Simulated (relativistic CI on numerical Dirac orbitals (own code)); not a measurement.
**Radial parameters of Hs18+**

Method of calculation: Dirac-Coulomb-Breit CI, KLI orbitals optimised for each configuration, a model potential for QED, unscaled Slater integrals (own radial code, finite nucleus).

Slater integrals F^k, G^k are unscaled and averaged over j, outside the closed core [Xe] 4f14 5d10 6p6; ζ comes from projecting the Hamiltonian with its Breit term on Σ l·s of the shell.

- 5f4 6s2: F^2(5f,5f) = 149150, F^4(5f,5f) = 100990, F^6(5f,5f) = 75754, ζ(5f) = 13470 cm⁻¹; <r>(5f) = 0.6856, <r^2>(5f) = 0.5363 (bohr units).
- 5f6: F^2(5f,5f) = 147810, F^4(5f,5f) = 100020, F^6(5f,5f) = 74983, ζ(5f) = 13127 cm⁻¹; <r>(5f) = 0.692, <r^2>(5f) = 0.5465 (bohr units).
- 5f5 6s: F^2(5f,5f) = 148480, F^4(5f,5f) = 100500, F^6(5f,5f) = 75369, ζ(5f) = 13298, G^3(5f,6s) = 57735 cm⁻¹; <r>(5f) = 0.6888, <r^2>(5f) = 0.5414, <r>(6s) = 0.9091, <r^2>(6s) = 0.9161 (bohr units).

Averages of the first 10 configurations, taken without configuration mixing, which lowers the lowest level and can move excited configurations by several eV; other configurations of the list can lie among them:

```json
{"Configuration": "5f4 6s2", "Parity": "even", "States": "1001", "Average energy above the lowest level (eV)": "17.9"}
{"Configuration": "5f6", "Parity": "even", "States": "3003", "Average energy above the lowest level (eV)": "92.7"}
{"Configuration": "5f5 6s", "Parity": "odd", "States": "4004", "Average energy above the lowest level (eV)": "54.1"}
{"Configuration": "5f3 6s2 5g", "Parity": "odd", "States": "6552", "Average energy above the lowest level (eV)": "196.7"}
{"Configuration": "5f2 6s2 6d2", "Parity": "even", "States": "4095", "Average energy above the lowest level (eV)": "280.0"}
{"Configuration": "5f3 6s2 6d", "Parity": "odd", "States": "3640", "Average energy above the lowest level (eV)": "146.4"}
{"Configuration": "5f3 6s2 7s", "Parity": "odd", "States": "728", "Average energy above the lowest level (eV)": "194.0"}
{"Configuration": "5f3 6s2 6f", "Parity": "even", "States": "5096", "Average energy above the lowest level (eV)": "222.2"}
{"Configuration": "5f2 6s2 7s2", "Parity": "even", "States": "91", "Average energy above the lowest level (eV)": "379.6"}
{"Configuration": "5f4 7s2", "Parity": "even", "States": "1001", "Average energy above the lowest level (eV)": "442.9"}
```

Time and hardware: the calculation behind this took 2.4 s (wall time) on one thread (processor not recorded).
